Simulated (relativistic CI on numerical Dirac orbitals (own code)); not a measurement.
## Sensitivity of the levels of Bh¹⁵⁺ to α and to the nuclear radius

Method of calculation: Dirac-Coulomb-Breit CI, orbitals from a KLI potential per configuration, derivatives by finite differences, unscaled Slater integrals, QED left out (own radial code, finite nucleus).

Configuration list (outside the closed core [Rn]): 5f6, 5f5 7s, 5f4 7s2. Levels of other configurations are missing.

With x = (α/α₀)² − 1 an excitation energy changes as ω = ω₀ + qx; K = 2q/ω₀ is the relative enhancement. Terms are leading LS components, so labels can repeat. The field-shift factor is F = δν/δ⟨r²⟩ for the transition from the lowest level.

Lowest level 5f6 5D_0.

```csv
Level,ω₀ (cm⁻¹),q (cm⁻¹),K,F (GHz/fm²)
5f6 5D_1,24788.2,34730,2.8,16
5f6 7F_2,41166.5,50170,2.44,24
5f6 7F_3,51157.6,54110,2.12,26.9
5f6 3H_6,53269.6,33720,1.27,20.1
5f6 7F_4,58084.6,55670,1.92,28.5
5f6 7F_0,60966.9,65030,2.13,32.3
5f6 7F_5,61393.3,52660,1.72,28
5f6 7F_6,75207.4,67370,1.79,35.4
5f6 3F_2,75580.0,48610,1.29,28.8
5f6 7F_1,78579.8,72900,1.86,37.8
5f6 3G_3,80253.8,54640,1.36,31.7
5f6 7F_4,85748.9,58580,1.37,33.9
5f6 7F_5,86985.5,63600,1.46,35.8
```

At this charge energies of transitions that change n are usually good to better than 1 %, and those within a shell (Δn = 0) to a few per cent. Terms inside the open d or f shell come out 10 to 20 % too wide with unscaled integrals. Levels and lines within the n = 5 or 6 shells can be off by up to 10 % or somewhat more, and those that change n by about 2 %, since core polarisation is missing.
